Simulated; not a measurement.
Program: an electronic-structure code. Geometries: PBE0-D4/def2-TZVP. ΔE: electronic, gas phase. CCSD(T)/CBS adds triple-zeta CCSD(T) − MP2 to the extrapolated MP2 energy (def2 sets, frozen cores). DFT in def2-TZVPP. B3LYP here is the variant with VWN-RPA as its local correlation; programs differ in this. One conformer a species, not always the lowest.

Reaction (formal exchange of groups at a B–N bond): `BNCCN` + `CB(C)Cl` → `BB(C)Cl` + `CNCCN`

| level | ΔE (eV) |
| --- | --- |
| B2PLYP | 2.66 |
| PBE0 | 2.60 |
| B3LYP | 2.62 |
| HF/def2-TZVPP | 2.52 |
| MP2/def2-TZVPP | 2.72 |
| HF/def2-QZVPP | 2.51 |
| SCS-MP2/def2-QZVPP | 2.65 |
| CCSD/CBS(def2) | 2.61 |

Problem. What does CCSD(T)/CBS give? (Best estimate.)

Solution. The program gave: +2.63 eV. The listed levels differ from it by 0.03, -0.03, -0.01, -0.11, 0.09, -0.12, 0.02, -0.02 eV.

Largest T1 diagnostic among the species: 0.011.

In def2-TZVPP, CCSD(T) changes the Hartree–Fock value by +0.11 eV (the triples alone add +0.02 eV) and MP2 changes it by +0.21 eV.

CCSD(T)/CBS has its own doubt, a few kJ/mol and more with outer-core shells, so smaller differences from it don't rank the levels.

Wall-clock times of runs on species here (9 to 15 atoms): PBE0-D4/def2-TZVPP single point (4 runs), 1.9 to 3.7 s each; CCSD(T)/def2-TZVPP single point (4 runs), 53 s to 15 min each. They ran on 2 to 4 threads of Arm Neoverse V1 or Arm Neoverse V2. The hosts were shared, so the times are rough. The program was a development build.
